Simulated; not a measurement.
The gradient vanishes at this geometry of Ga2H6, reached from a start meant as Ga2(mu-H)2H4, here in pieces GaH3 + GaH3 (point group C2h).

```xyz
8

Ga    -2.5786    -0.2054     0.0000
Ga     2.5788     0.2051     0.0000
H      4.1162    -0.1512     0.0000
H     -4.1161     0.1507     0.0000
H     -1.5044     0.9497     0.0000
H     -2.1201    -1.7144     0.0000
H      1.5032    -0.9488     0.0000
H      2.1210     1.7142     0.0000
```
Charge 0, spin multiplicity 1.

Question: Is this stationary point a minimum or a saddle point for PBE/def2-TZVP, restricted? Give the evidence from the Hessian.

Answer: Saddle of order 2, 77i, 49i cm⁻¹. Modes (cm⁻¹): 77i, 49i, 14, 34, 35, 58 (the lowest ones). The lowest imaginary mode moves mainly H4, H3, H5, H7. Stepping along it and relaxing lowers the energy by 29.3 kcal/mol: it rearranges (formed Ga1–Ga2, Ga1–H7, Ga2–H5), and the point group is then D2h (minimum).
